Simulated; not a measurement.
`[SiH3]O[B]Cl` radical. Charge 0, multiplicity 2.

Cartesian coordinates in Å:
```
Si 0.811 -0.650 -0.142
O -0.264 0.539 0.318
B -1.504 0.840 -0.034
Cl -2.397 2.185 0.635
H 1.175 -1.404 1.078
H 0.180 -1.539 -1.145
H 1.998 0.028 -0.709
```

Question: What are the harmonic wavenumbers in cm⁻¹ at PBE0-D4/def2-TZVP (finite differences of forces, unscaled)? (An estimate is asked.)

Answer: Computed: 63, 90, 114, 310, 698, 723, 765, 867, 949, 953, 960, 1418, 2251, 2264, 2266.

Question: Is this a minimum?

Answer: Yes, all 15 modes are real.

Question: Give the ideal-gas thermochemistry at 298.15 K and 1 bar (rigid rotor, harmonic oscillator; point group Cs, symmetry number 1).

Answer: Zero-point energy 87.9 kJ/mol; H(298) − E = 106.2 kJ/mol; entropy 335.9 J/(mol·K), of which translation 165.4, rotation 106.5, vibration 58.2, electronic 5.8; G(298) − E = 6.0 kJ/mol. Modes under 100 cm⁻¹ are hindered rotations or soft bends, so the harmonic entropy is rough.

Wall-clock times of runs on this molecule (7 atoms): PBE0-D4/def2-TZVP relaxation, 44 s; PBE0-D4/def2-TZVP vibrational analysis, 2.2 min. They ran on 2 threads (processor not recorded). The program was a development build.
